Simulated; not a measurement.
A geometry optimisation was started from the structure below. [B3H4O3]+ (intended: SMILES B1OB[OH+]BO1), positions of B5 and O6 exchanged.

```xyz
10

B     -1.0596     1.1757    -0.2758
O     -1.4541    -0.1238    -0.0909
B     -0.6601    -1.1350     0.1503
O      0.7533    -0.8358     0.2036
B      0.2887     1.4180    -0.2201
O      1.2170     0.5202    -0.0080
H     -1.8273     2.0234    -0.4866
H     -1.0093    -2.2337     0.3175
H      1.3883    -1.5382     0.4062
H      2.3632     0.7291     0.0039
```
Charge +1, spin multiplicity 1.

Task: Describe the outcome of relaxing it with PBE/def2-TZVP, restricted.

Result: After 22 energy evaluations the energy has fallen by 10.21 eV and it rearranges, SMILES OB1BOB[OH+]1. Against the start: No longer counted as bonds: O4–O6 (1.45 → 2.37 Å). Newly counted as bonds: O4–B5 (2.34 → 1.52 Å), O6–H10 (1.17 → 0.98 Å). The end point (Cs): minimum.

Final geometry:
Bond lengths (Å): B1–O2 1.403, B1–B5 1.730, B1–H7 1.189, O2–B3 1.355, B3–O4 1.471, B3–H8 1.185, O4–B5 1.518, O4–H9 0.983, B5–O6 1.318, O6–H10 0.976; angles (°): O2–B1–B5 104.8, O2–B1–H7 120.1, B5–B1–H7 135.1, B1–O2–B3 115.0, O2–B3–O4 110.7, O2–B3–H8 129.9, O4–B3–H8 119.4, B3–O4–B5 110.7, B3–O4–H9 123.9, B5–O4–H9 125.4, B1–B5–O4 98.8, B1–B5–O6 148.2, O4–B5–O6 113.0, B5–O6–H10 118.3.

Another start of this set ends 1.37 eV lower at this level (the intended structure, SMILES B1OB[OH+]BO1; C2v). Bonds are judged by distance (1.2 times the sum of covalent radii, 1.32 for bridging hydrogen, 1.5 where pieces are held stiffly; atoms across a flat four-ring of two O, N, S or halogen bridges, and doubly bridged s-block atoms, are not joined).
